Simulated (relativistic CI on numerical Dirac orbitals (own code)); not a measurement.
**Np⁴⁺: 5d photoemission**

Computed with this model: Dirac-Coulomb-Breit CI, separate exchange-only KLI orbitals for each configuration, model QED (radiative potential, 1s self-energy scaled to tabulated hydrogen-like ionisation energies), valence Slater integrals scaled by 0.8, multiplet model of photoemission in the sudden approximation; configurations [Rn] 5f3 → [Xe] 4f14 5d9 5f3 6s2 6p6; 300 K; Lorentzian 0.8 eV and Gaussian 0.6 eV FWHM. Energies are those of the free ion, without screening or charge transfer. The energies are binding energies and can lie tens of eV above those of solids. S is read from ⟨S²⟩ = S(S + 1).

free ion: ground-state S = 1.38, centroid 153.97 eV. Peaks (eV, height): 147.9 (71), 149.2 (100), 154.3 (18), 155.2 (18), 157.4 (47), 160.3 (7), 165.2 (13), 173.3 (12), 175.3 (8).

Strongest unbroadened transitions for free ion:

| Energy (eV) | Relative strength |
| --- | --- |
| 147.62 | 65.3 |
| 147.67 | 75.1 |
| 147.90 | 59.6 |
| 148.03 | 37.1 |
| 148.82 | 63.9 |
| 149.14 | 71.4 |
| 149.16 | 97.1 |
| 149.38 | 70.7 |
| 149.52 | 50.2 |
| 154.14 | 20.1 |
| 156.95 | 25.5 |
| 157.43 | 46.3 |
| 157.53 | 100.0 |
| 164.95 | 20.9 |
| 165.37 | 29.4 |
| 173.08 | 31.8 |
| 173.70 | 24.0 |
| 175.32 | 24.6 |
